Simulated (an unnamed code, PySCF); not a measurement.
C3H8BClFN, singlet, geometry from GFN2-xTB. Base run: CASSCF(6,6)/STO-3G in PySCF.

The PySCF input:
```python
from pyscf import gto, scf, mcscf
import numpy

mol = gto.M(
    atom='''
B     0.009985    0.943583    0.716954
Cl   -1.347566    1.591388   -0.143226
F     0.504844    1.653713    1.735704
N     0.596217   -0.264357    0.396608
C     0.240529   -1.203982   -0.656931
C     1.405079   -1.352870   -1.634004
C    -0.142999   -2.549180   -0.043718
H     1.386515   -0.574088    0.945264
H    -0.622583   -0.781991   -1.180070
H     1.126776   -2.015905   -2.448060
H     1.673833   -0.384847   -2.048809
H     2.273870   -1.769016   -1.127986
H    -0.456103   -3.238588   -0.822462
H     0.705451   -2.981574    0.482839
H    -0.961826   -2.422237    0.659686
''',
    basis='sto-3g',
    charge=0,
    spin=0,
    verbose=4,
)

mf = scf.RHF(mol)
mf.kernel()
mc = mcscf.CASSCF(mf, 6, 6)
mc.fix_spin_(ss=0.0)
mc.kernel()
occ = numpy.linalg.eigvalsh(mc.fcisolver.make_rdm1(mc.ci, mc.ncas, mc.nelecas))[::-1]
ss = mc.fcisolver.spin_square(mc.ci, mc.ncas, mc.nelecas)[0]
print('natural occupations', occ.round(4), ' <S^2>', round(ss, 4))
```

Programs used: unnamed code, PySCF; a row that names a program was run with it.

Variants of this job, named by their change:

| change | ΔE vs base (kcal/mol) | natural occupations | <S^2> of the state |
|---|---|---|---|
| base | 0.000 | 1.99 1.98 1.97 0.03 0.02 0.01 | 0.00 |
| orbitals = fixed (CASCI); correction = SC-NEVPT2 | -140.4 | 2.00 2.00 1.99 0.01 0.00 0.00 | 0.00 |
| orbitals = fixed (CASCI) | 24.59 | 2.00 2.00 1.99 0.01 0.00 0.00 | 0.00 |
| active space = 8 electrons, 7 orbitals | -0.580 | 2.00 1.99 1.98 1.97 0.03 0.02 0.01 | 0.00 |
| solver = newton | 0.000 | 1.99 1.98 1.97 0.03 0.02 0.01 | 0.00 |
| active space = 4 electrons, 3 orbitals | 21.15 | 2.00 1.99 0.02 | 0.00 |
| correction = SC-NEVPT2 | -143.4 | 1.99 1.98 1.97 0.03 0.02 0.01 | 0.00 |
| code = unnamed | 0.021 | - | - |
| state_average = 2 states | 5.75 | - | - |
| active space = 4 electrons, 6 orbitals | 7.55 | 1.98 1.97 0.02 0.02 0.00 0.00 | 0.00 |
| active space = 4 electrons, 4 orbitals | 9.09 | 1.98 1.97 0.02 0.02 | 0.00 |

Active orbitals are taken around the Fermi level unless the row says otherwise; CASSCF can end in different local minima, and two programs can end on different orbitals. State-averaged rows give the lowest state.
